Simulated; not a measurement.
Input (CCSD(T)/aug-cc-pVDZ):

Input:
```yaml
crystal:
  periodic: [false, false, false]
  atoms:
    - {symbol: C, position_ang: [2.32789572, -0.42765613, -0.50848369]}
    - {symbol: C, position_ang: [1.50607480, -0.30299822, 0.77295281]}
    - {symbol: C, position_ang: [0.19692976, -0.06002438, 0.95542187]}
    - {symbol: C, position_ang: [-0.70239563, 0.13849557, -0.24261442]}
    - {symbol: C, position_ang: [-1.33982300, 1.53421192, -0.18457204]}
    - {symbol: C, position_ang: [-1.80533704, -0.92978637, -0.24342187]}
    - {symbol: H, position_ang: [1.72514454, -0.29226280, -1.40941714]}
    - {symbol: H, position_ang: [3.14023290, 0.31402311, -0.54759742]}
    - {symbol: H, position_ang: [2.81417479, -1.41182524, -0.58881737]}
    - {symbol: H, position_ang: [2.14075191, -0.44408932, 1.65990710]}
    - {symbol: H, position_ang: [-0.20669138, 0.06859332, -1.23698037]}
    - {symbol: H, position_ang: [-2.04667090, 1.69708957, -1.01031540]}
    - {symbol: H, position_ang: [-1.86520111, 1.65573899, 0.76757979]}
    - {symbol: H, position_ang: [-0.56929943, 2.30820063, -0.23295857]}
    - {symbol: H, position_ang: [-2.51569032, -0.78546298, -1.06960837]}
    - {symbol: H, position_ang: [-1.36969137, -1.92832971, -0.33414333]}
    - {symbol: H, position_ang: [-2.34712728, -0.89512989, 0.70665516]}
basis:
  gaussian:
    orbitals: aug-cc-pVDZ
total_charge: -1
magnetization: {spin_polarized: false}
correlation: {method: ccsd_t, electrons: outside_noble_gas}
output: {forces: true}
```

Output:

```
Functional definition: HF
integrals: 1.67 GiB planned
2353 factors; integrals over basis functions are off by at most 7.0e-4 eV
1.16 GiB of device memory are held for the factors and their scratch space
mean field: 1.49 GiB planned
mean field evaluation 1: about -6349.7486 eV, gradient 3.8e1 eV
mean field evaluation 2: about -6349.7541 eV, gradient 3.8e1 eV
mean field evaluation 4: about -6354.5458 eV, gradient 5.9e0 eV
mean field evaluation 8: about -6354.6777 eV, gradient 3.8e-1 eV
mean field evaluation 16: about -6354.5396 eV, gradient 5.9e0 eV
mean field -6354.67915779 eV, -233.5301516926 hartree, gradient 1.0e-6 eV, S^2 0.000000; 0 other end points of the search recorded, 0 dependent functions left out
6 core orbitals not correlated
reference -6354.67915779 eV, -233.5301516926 hartree; 18, 18 occupied and 213, 213 virtual orbitals, 2353 factors
densities: 11.59 GiB planned
second order -24.57206037 eV of doubles, -0.00000000 eV of singles
coupled cluster: 10.78 GiB planned
cycle   1  -25.62778171 eV  change    -1.1e0 eV  update   1.3e-1
cycle   2  -26.29968516 eV  change   -6.7e-1 eV  update   3.9e-2
cycle   3  -26.47336887 eV  change   -1.7e-1 eV  update   2.8e-2
cycle   4  -26.48935920 eV  change   -1.6e-2 eV  update   1.2e-2
cycle   5  -26.48215571 eV  change    7.2e-3 eV  update   9.2e-3
cycle   6  -26.48201984 eV  change    1.4e-4 eV  update   5.1e-3
cycle   7  -26.48272425 eV  change   -7.0e-4 eV  update   2.7e-3
cycle   8  -26.48217102 eV  change    5.5e-4 eV  update   1.4e-3
cycle   9  -26.48214474 eV  change    2.6e-5 eV  update   6.9e-4
cycle  10  -26.48282438 eV  change   -6.8e-4 eV  update   3.7e-4
cycle  11  -26.48252008 eV  change    3.0e-4 eV  update   2.2e-4
cycle  12  -26.48247402 eV  change    4.6e-5 eV  update   1.2e-4
cycle  13  -26.48244907 eV  change    2.5e-5 eV  update   7.3e-5
cycle  14  -26.48240951 eV  change    4.0e-5 eV  update   4.0e-5
cycle  15  -26.48242349 eV  change   -1.4e-5 eV  update   2.2e-5
cycle  16  -26.48243689 eV  change   -1.3e-5 eV  update   1.3e-5
cycle  17  -26.48243995 eV  change   -3.1e-6 eV  update   8.0e-6
cycle  18  -26.48243845 eV  change    1.5e-6 eV  update   4.4e-6
perturbative correction -1.05597670 eV, -0.0388064281 hartree
the calculation of the forces begins
1.16 GiB of device memory are held for the factors and their scratch space
Total energy: -6382.21757295 eV, -234.5421697834 hartree
Atom 0 at     2.327896    -0.427656    -0.508484 Å, force     0.005414     0.000003    -0.042965 eV/Å
Atom 1 at     1.506075    -0.302998     0.772953 Å, force     1.228309    -0.229990    -0.086678 eV/Å
Atom 2 at     0.196930    -0.060024     0.955422 Å, force    -1.210824     0.213870     0.623269 eV/Å
Atom 3 at    -0.702396     0.138496    -0.242614 Å, force    -0.191832     0.039657    -0.142973 eV/Å
Atom 4 at    -1.339823     1.534212    -0.184572 Å, force     0.015774    -0.105777    -0.021875 eV/Å
Atom 5 at    -1.805337    -0.929786    -0.243422 Å, force     0.053447     0.093631    -0.017112 eV/Å
Atom 6 at     1.725145    -0.292263    -1.409417 Å, force    -0.265578     0.060064    -0.414048 eV/Å
Atom 7 at     3.140233     0.314023    -0.547597 Å, force     0.292674     0.305753     0.017287 eV/Å
Atom 8 at     2.814175    -1.411825    -0.588817 Å, force     0.160875    -0.391868     0.000625 eV/Å
Atom 9 at     2.140752    -0.444089     1.659907 Å, force     0.218607    -0.049506     0.343574 eV/Å
Atom 10 at    -0.206691     0.068593    -1.236980 Å, force     0.217883    -0.033760    -0.309992 eV/Å
Atom 11 at    -2.046671     1.697090    -1.010315 Å, force    -0.297022     0.056035    -0.357180 eV/Å
Atom 12 at    -1.865201     1.655739     0.767580 Å, force    -0.243305     0.039507     0.418142 eV/Å
Atom 13 at    -0.569299     2.308201    -0.232959 Å, force     0.352649     0.348784    -0.026076 eV/Å
Atom 14 at    -2.515690    -0.785463    -1.069608 Å, force    -0.293882     0.072655    -0.356783 eV/Å
Atom 15 at    -1.369691    -1.928330    -0.334143 Å, force     0.201405    -0.451758    -0.045196 eV/Å
Atom 16 at    -2.347127    -0.895130     0.706655 Å, force    -0.244591     0.032700     0.417980 eV/Å
Dipole moment:    -0.095923     0.039971    -0.914794 e Å
```
